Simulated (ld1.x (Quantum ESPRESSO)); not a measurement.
## Cutoff test, Au (Z = 79), TM

```json
{"Element": "Au", "Generator": "ld1.x (Quantum ESPRESSO) 7.5", "Type": "norm-conserving Troullier–Martins (Kleinman–Bylander form)", "Functional": "PBEsol", "Relativity": "scalar-relativistic", "Frozen core": "[Kr] 4d10 4f14 5s2", "Valence charge": "17", "Reference configuration": "5p6 5d10 6s1 6p0", "Partial waves": "5p (bound): rc 1.25 bohr; 5d (bound): rc 2.05 bohr; 6s (bound): rc 1.80 bohr", "Local potential": "the s channel", "Core correction": "Bessel-smoothed model core inside 0.95 bohr"}
```

The pseudo-atom Hamiltonian at the reference potential is diagonalised in spherical Bessel functions j_l(qr) that vanish at 20 bohr, with q² up to the cutoff. All-electron valence levels (Ry): 5p -4.3955, 6p -0.0516, 5d -0.5072, 6s -0.4263.

How do the lowest levels (Ry) of each channel move with the cutoff, and are there ghosts?

| cutoff (Ry) | p #1 | p #2 | d #1 | d #2 | s #1 | s #2 | f #1 | Σ f·Δε (mRy) |
| --- | --- | --- | --- | --- | --- | --- | --- | --- |
| 8 | -2.4186 | -0.0069 | 0.0632 | 0.1284 | -0.3883 | 0.0146 | 0.1153 | 17604.2 |
| 21 | -4.2348 | -0.0299 | -0.3430 | 0.0699 | -0.4212 | 0.0123 | 0.1153 | 2612.1 |
| 40 | -4.2991 | -0.0302 | -0.5060 | 0.0694 | -0.4249 | 0.0121 | 0.1153 | 593.1 |
| 70 | -4.3900 | -0.0304 | -0.5072 | 0.0694 | -0.4260 | 0.0120 | 0.1153 | 34.2 |
| 110 | -4.3936 | -0.0305 | -0.5072 | 0.0694 | -0.4262 | 0.0120 | 0.1153 | 12.0 |
| 200 | -4.3955 | -0.0305 | -0.5072 | 0.0694 | -0.4263 | 0.0120 | 0.1153 | 0.3 |
| 400 | -4.3956 | -0.0305 | -0.5072 | 0.0694 | -0.4263 | 0.0120 | 0.1153 | 0.0 |

Result: no extra level below or beside the all-electron valence levels (p, d, s, f tested); 10 mRy is reached at 120 Ry and 1 mRy at 160 Ry.

Its largest configuration-test error is -546 meV.

Run time: the run behind this needed 3.1 s of wall time on one thread (processor not recorded).
